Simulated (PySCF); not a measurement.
H8NSi2, SMILES [SiH3][NH2+][SiH3], charge +1. Heavy atoms are numbered as in [SiH3:1][NH2+:2][SiH3:3]. Hydrogens are named by the atom that carries them.

Geometry: PBE0-D3(BJ)/def2-SVP. The isomer is the one that the SMILES or the coordinates give; other isomers of the formula were not compared.

These are r2SCAN/def2-TZVPD (PySCF) values and carry that method's errors.

Mulliken values depend strongly on the basis, most of all with diffuse functions as here. ESP charges are fitted to the potential on shells at 1.4 to 2.0 van der Waals radii. Atomic charges (e), one atom of each kind:

```tsv
atom	meta-Löwdin	ESP fit	Mulliken	IAO
Si1 (SiH3)	?	0.52	0.17	0.75
N2 (NH2)	?	-0.96	-0.36	-0.71
H on Si1	?	-0.01	0.04	-0.07
H on N2	?	0.48	0.36	0.32
```

Task: Some entries are withheld; supply them. (Estimate from the structure and the level; the computed values follow.)

Result: 
- Si1 (SiH3), meta-Löwdin: 0.63
- N2 (NH2), meta-Löwdin: -0.56
- H on Si1, meta-Löwdin: -0.04
- H on N2, meta-Löwdin: 0.29
